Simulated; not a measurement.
Reactions of `C[CH2][AlH][SiH3]`.

Gas-phase electronic energies from the program, PBE0-D4/def2-TZVP geometries. CBS: MP2 limit from def2 TZ/QZ plus the TZ coupled-cluster correction, frozen cores. This one scheme is used for every species. DFT in def2-TZVPP. def2 core potentials past Kr. For I, Sn, Ti outer-core shells are correlated without core-valence functions, which leaves a few kJ/mol of doubt a bond. Scalar relativity is left out up to krypton. Each species was taken in one conformer, which may not be the lowest.

```tsv
reaction	MP2/CBS(def2) (kJ/mol)	PBE0-D4 (kJ/mol)
`C[CH2][AlH][SiH3]` + `C[CH2][AlH][AlH2]` → `C[CH2][AlH][AlH][SiH3]` + `C[CH2][AlH2]`	-4	-4
`C[CH2][AlH][SiH3]` + `BN(C)CN` → `C[CH2][AlH][CH2]N` + `BN(C)[SiH3]`	-65	-36
`C[CH2][AlH][SiH3]` + `[CH3][Sn]([F])([F])[I]` → `C[CH2][AlH][I]` + `[CH3][Sn]([F])([F])[SiH3]`	-88	-79
`C[CH2][AlH][SiH3]` + `[OH][Al]([F])[F]` → `[F][Al]([F])[O][SiH3]` + `C[CH2][AlH2]`	-107	-80
`C[CH2][AlH][SiH3]` + `C=N` → `C=[N][AlH][SiH3]` + ethane	-102	-99
`C[CH2][AlH][SiH3]` + `[OH][Ti]([Cl])([Cl])[Cl]` → `C[O][Ti]([Cl])([Cl])[Cl]` + `[CH3][AlH][SiH3]`	13	13
`C[CH2][AlH][SiH3]` + isobutene → `CCC=C(C)C` + `[AlH2][SiH3]`	25	25
`C[CH2][AlH][SiH3]` + `C=C([SiH3])S` → `C[CH2][AlH][SH]` + `C=C([SiH3])[SiH3]`	-172	-150
`C[CH2][AlH][SiH3]` + H₂O → `[OH][AlH][SiH3]` + ethane	-157	-149
`C[CH2][AlH][SiH3]` + `F[CH2][SnH3]` → `F[CH2][AlH][SiH3]` + `C[CH2][SnH3]`	-6	-2
```

Problem. Give the CCSD(T)/CBS values in the same order. (Estimate.)

Solution. The program gave: -4, -54, -81, -98, -98, 12, 26, -163, -154, -5 kJ/mol.

Largest T1 diagnostic: 0.024, for `[OH][Ti]([Cl])([Cl])[Cl]`.

Wall-clock times of runs on species here (3 to 18 atoms): PBE0-D4/def2-TZVPP single point (29 runs), 0.2 to 8.5 s each on 2 to 8 threads, plus one NVIDIA H100 GPU for one of the runs; PBE0-D4/def2-TZVP vibrational analysis (22 runs), 0.8 s to 6.4 min each on 2 to 8 threads. They ran on various AMD EPYC, Arm Neoverse and Intel Xeon processors (where recorded). Some hosts and some GPUs were shared with other jobs. The program was a development build.
